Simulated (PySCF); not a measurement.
## [RaOCl]− at several levels of theory

Computed with PySCF 2.14.0 (density fitting, no spin-orbit coupling) at the geometry relaxed with PBE0:

```xyz
3
[RaOCl]− (singlet)
Ra    0.2239    0.0000   -0.4283
O     2.0387    0.0000    0.7941
Cl   -2.3645    0.0000    1.0944
```

| level | basis | state | HOMO (eV) | gap (eV) | charge on Ra1 (e) | dipole about the centre of mass (D) | largest force component (eV/Å) |
| --- | --- | --- | --- | --- | --- | --- | --- |
| PBE0 | Ra CRENBL with ECP78, O def2-SVP, Cl def2-SVP | singlet | -0.12 | 1.96 | 0.39 | 8.89 | 0.04 |
| B3LYP | the same | singlet | 0.00 | 1.64 | 0.32 | 8.55 | 0.36 |
| PBE0 | Ra CRENBL with ECP78, O def2-TZVP, Cl def2-TZVP | singlet | -0.16 | 1.99 | 0.79 | 9.69 | 0.25 |

Charges are Mulliken's, which hang on the basis. The relaxation used the grid (50, 194), these runs (75, 302) or, all-electron (x2c bases, spin-free X2C Hamiltonian), (99, 590).

Task: What does PBE with Ra CRENBL with ECP78, O def2-SVP, Cl def2-SVP give here?

Result: state singlet, HOMO (eV) 0.73, gap (eV) 0.62, charge on Ra1 (e) 0.22, dipole about the centre of mass (D) 7.49, largest force component (eV/Å) 0.61. Time: 1.9 s on 2 threads of Arm Neoverse V1, on a shared host, from an already converged density.

In the first row's basis the gap widens with exact exchange: 0.6 eV for PBE (none); 1.6 to 2.0 eV for B3LYP, PBE0 (a fixed share).

The gap of the closed shell is small, and it wasn't tested for a lower spin-broken solution at this geometry.

Small gap, closed shell not tested for a spin-broken solution: PBE, B3LYP, PBE0 (small-core/TZVP).

The highest filled level of some runs lies above zero, as often for anions with such functionals and bases.
